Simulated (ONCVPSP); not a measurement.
## tungsten: ONCV pseudisation with revPBE, fully relativistic reference atom.

```json
{"Element": "tungsten (W)", "Generator": "ONCVPSP 4.0.1", "Type": "optimised norm-conserving Vanderbilt (ONCV)", "Functional": "revPBE", "Relativity": "fully relativistic", "Frozen core": "[Kr] 4d10 4f14", "Valence charge": "14", "Reference configuration": "5s2 5p6 5d4 6s2", "Partial waves": "5s+6s: rc 1.45 bohr, ncon 3, nbas 7, qcut 9.5 1/bohr, 3 projectors, debl 2.2 Ha; 5p: rc 1.90 bohr, ncon 5, nbas 10, qcut 8.2 1/bohr, 2 projectors, debl 1 Ha; 5d: rc 2.20 bohr, ncon 4, nbas 9, qcut 7.1 1/bohr, 3 projectors, debl 3.3 Ha", "Local potential": "polynomial inside 1.05 bohr (lpopt 3, dvloc0 6 Ha)", "Core correction": "Teter function, fcfact 1.5, rcfact 1.3"}
```

Open shells are filled in proportion to 2j + 1.

All-electron outer shells of the reference configuration (revPBE, scalar-relativistic, ld1.x):

| shell | level (eV) | outermost node (bohr) | outermost maximum (bohr) |
| --- | --- | --- | --- |
| 5s | -79.03 | 0.53 | 0.96 |
| 5p | -43.16 | 0.57 | 1.09 |
| 4f | -33.16 | – | 0.43 |
| 6s | -5.65 | 1.28 | 2.67 |
| 5d | -4.43 | 0.63 | 1.49 |

Question: Does the generator finish with these settings?

Answer: No. ONCVPSP 4.0.1 stopped with "ERROR pspot: first pseudo wave function has node, program will stop": the optimised pseudo-wave of the first projector has a node, so the radial equation cannot be inverted for a potential. It happened in the s channel.

Run time: the ONCVPSP run behind this lasted 0.31 s of wall time on one thread (processor not recorded).
